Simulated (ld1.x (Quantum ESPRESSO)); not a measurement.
# Building the RRKJ potential for curium (Cm) (LDA (PZ), scalar-relativistic).

```
Element                 : Cm
Generator               : ld1.x (Quantum ESPRESSO) 7.5
Type                    : norm-conserving RRKJ (Kleinman–Bylander form)
Functional              : LDA (PZ)
Relativity              : scalar-relativistic
Frozen core             : [Xe] 4f14 5d10
Valence charge          : 18
Reference configuration : 5f7 6s2 6p6 6d1 7s2 7p0
Partial waves           : 6s (bound): rc 1.35 bohr; 6d (bound): rc 4.10 bohr; 5f (bound): rc 1.60 bohr; 6p (bound): rc 2.40 bohr
Local potential         : the p channel
Core correction         : Bessel-smoothed model core inside 0.75 bohr
```

Occupied shells without a wave of their own: 7s. They enter only through the test configuration that unscreens the potential, and ld1.x also counts them in the model core charge.

All-electron outer shells of the reference configuration (LDA (PZ), scalar-relativistic, ld1.x):

```csv
shell,level (eV),outermost node (bohr),outermost maximum (bohr)
5p,-247.42,0.38,0.65
5d,-121.03,0.40,0.73
6s,-56.28,0.71,1.23
6p,-26.10,0.82,1.49
5f,-6.92,0.40,0.91
7s,-4.71,1.60,3.23
6d,-2.18,0.98,2.25
7p,-1.18,2.06,4.76
```

Q: Does this generation succeed?

A: No. ld1.x (Quantum ESPRESSO) 7.5 stopped with "compute_chi: n is too large": the Bessel-function wave could not be built (negative determinant in compute_phi), and the routine for χ then failed on it.

The calculation behind this lasted 0.24 s of wall time on one thread (processor not recorded).
